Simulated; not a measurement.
The numbers below are computed, except where a source is named.
Fm IV, 97 electrons, occupied as [Rn] 5f11.

Code: a radial shooting solver on a logarithmic mesh with Libxc functionals. Model: Dirac Kohn-Sham, exchange-only PBE, spin-unpolarised, spherical densities, finite nucleus; open shells fill j = l - 1/2 first; Fermi nuclear charge, rms radius 5.89 fm (estimated from 0.836 A^(1/3) + 0.57 fm).

Energy parts (eV):
part                   energy
total              -948949.97
kinetic            1221502.32
electron-nucleus  -2502278.20
Hartree             346890.19
exchange            -15064.29

Orbitals (lengths in bohr, moments of r in powers of bohr):
| orbital | occ. | eigenvalue (eV) | <r^4> | <r> | small-component weight |
|---|---|---|---|---|---|
| 1s1/2 | 2 | -142167.4 | 1.242e-07 | 0.01201 | 1.55e-01 |
| 2s1/2 | 2 | -27455.30 | 0.00001609 | 0.04948 | 3.72e-02 |
| 2p1/2 | 2 | -26595.51 | 8.904e-06 | 0.03950 | 3.75e-02 |
| 2p3/2 | 4 | -20749.21 | 0.00001968 | 0.05089 | 3.05e-02 |
| 3s1/2 | 2 | -7129.982 | 0.0005712 | 0.1294 | 1.29e-02 |
| 3p1/2 | 2 | -6727.044 | 0.0004749 | 0.1208 | 1.29e-02 |
| 3p3/2 | 4 | -5350.872 | 0.0008436 | 0.1412 | 1.08e-02 |
| 3d3/2 | 4 | -4715.435 | 0.0005220 | 0.1211 | 1.07e-02 |
| 3d5/2 | 6 | -4450.976 | 0.0006113 | 0.1270 | 1.03e-02 |
| 4s1/2 | 2 | -1920.970 | 0.01113 | 0.2792 | 4.85e-03 |
| 4p1/2 | 2 | -1732.693 | 0.01106 | 0.2760 | 4.75e-03 |
| 4p3/2 | 4 | -1359.110 | 0.01838 | 0.3148 | 3.95e-03 |
| 4d3/2 | 4 | -1061.463 | 0.01837 | 0.3084 | 3.74e-03 |
| 4d5/2 | 6 | -995.1315 | 0.02099 | 0.3195 | 3.55e-03 |
| 4f5/2 | 6 | -602.8781 | 0.01954 | 0.3022 | 3.21e-03 |
| 4f7/2 | 8 | -584.4542 | 0.02081 | 0.3075 | 3.13e-03 |
| 5s1/2 | 2 | -462.6342 | 0.1812 | 0.5674 | 1.68e-03 |
| 5p1/2 | 2 | -384.6472 | 0.2087 | 0.5841 | 1.58e-03 |
| 5p3/2 | 4 | -287.8042 | 0.3518 | 0.6654 | 1.28e-03 |
| 5d3/2 | 4 | -173.4780 | 0.5404 | 0.7270 | 1.06e-03 |
| 5d5/2 | 6 | -159.1280 | 0.6294 | 0.7547 | 9.95e-04 |
| 6s1/2 | 2 | -87.2648 | 4.281 | 1.243 | 4.14e-04 |
| 6p1/2 | 2 | -63.6897 | 6.697 | 1.375 | 3.35e-04 |
| 6p3/2 | 4 | -48.1155 | 13.30 | 1.629 | 2.36e-04 |
| 5f5/2 | 6 | -34.1694 | 3.678 | 1.053 | 5.45e-04 |
| 5f7/2 | 5 | -32.0951 | 4.261 | 1.086 | 5.18e-04 |
| 7s1/2 | 0 | -24.1325 | 134.0 | 2.972 | 7.40e-05 |
| 6d3/2 | 0 | -23.3209 | 59.00 | 2.308 | 1.10e-04 |
| 6d5/2 | 0 | -22.2546 | 69.85 | 2.414 | 9.91e-05 |

The highest occupied level is 5f7/2 at -32.095 eV. Summed over all electrons, <r^2> = 48.45 bohr^2, which gives a Langevin (diamagnetic) susceptibility term of -38.4 x 10^-6 cm^3/mol. For comparison, the ionisation energy in NIST's Atomic Spectra Database is 39.3 eV (semi-empirical). In exact Kohn-Sham theory the highest level is minus the ionisation energy, but local and semilocal functionals leave it too shallow, through self-interaction and a potential that decays too fast; potentials with the right tail come closer.

Beside tabulated values, note that spin-unpolarised runs miss the spin-polarisation part of the exchange energy of open shells.

Time and hardware: the calculation behind this took 0.23 s (wall time) on one thread (processor not recorded).
